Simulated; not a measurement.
Es V, 95 electrons, occupied as [Rn] 5f9. Calculated with a radial shooting solver on a logarithmic mesh with Libxc functionals: scalar-relativistic Kohn-Sham, MS2 meta-GGA, spin-polarised, spherical densities, finite nucleus; open shells are filled with parallel spins first (spin-orbit coupling, left out, can overturn this in heavy ions); meta-GGA in the generalised Kohn-Sham scheme; Fermi nuclear charge, rms radius 5.85 fm (estimated from 0.836 A^(1/3) + 0.57 fm).

Normalised radial functions P(r) = r R(r), r in bohr:

r,6s up,6p down
0.002507,0.1363,0.0128
0.002895,0.1423,0.0160
0.003344,0.1469,0.0198
0.003893,0.1499,0.0249
0.004496,0.1501,0.0308
0.005192,0.1472,0.0379
0.005996,0.1404,0.0464
0.006925,0.1289,0.0565
0.008062,0.1109,0.0690
0.00931,0.0875,0.0827
0.01075,0.0576,0.0981
0.01242,0.0213,0.1149
0.01434,-0.0207,0.1325
0.0167,-0.0695,0.1508
0.01928,-0.1169,0.1663
0.02227,-0.1613,0.1780
0.02572,-0.1973,0.1830
0.0297,-0.2184,0.1783
0.03457,-0.2170,0.1592
0.03993,-0.1872,0.1248
0.04611,-0.1267,0.0734
0.05326,-0.0375,0.0062
0.06151,0.0710,-0.0716
0.07103,0.1817,-0.1500
0.08269,0.2740,-0.2175
0.0955,0.3099,-0.2492
0.1103,0.2730,-0.2333
0.1274,0.1564,-0.1613
0.1471,-0.0236,-0.0381
0.1713,-0.2335,0.1225
0.1978,-0.3847,0.2623
0.2284,-0.4250,0.3424
0.2638,-0.3178,0.3243
0.3046,-0.0765,0.1951
0.3546,0.2486,-0.0349
0.4096,0.5107,-0.2772
0.473,0.6170,-0.4591
0.5463,0.5061,-0.5087
0.6309,0.1916,-0.3921
0.7345,-0.2628,-0.1111
0.8482,-0.6827,0.2376
0.9796,-0.9797,0.5769
1.131,-1.0950,0.8305
1.307,-1.0338,0.9555
1.509,-0.8492,0.9455
1.757,-0.5995,0.8162
2.029,-0.3772,0.6304
2.343,-0.2070,0.4334
2.706,-0.0978,0.2637
3.125,-0.0392,0.1404
3.638,-0.0122,0.0611
4.201,-0.0032,0.0233
4.852,-0.0007,0.0073

6s up: eigenvalue -103.52 eV, 5 radial nodes at r = 0.0134, 0.0561, 0.145, 0.316, 0.674 bohr, <r> = 1.24 bohr, 90 % of the charge inside 1.76 bohr. 6p down: eigenvalue -65.595 eV, 4 radial nodes at r = 0.0539, 0.153, 0.347, 0.770 bohr, <r> = 1.54 bohr, 90 % of the charge inside 2.20 bohr.

The run behind this took 0.31 s of wall time on one thread (processor not recorded).
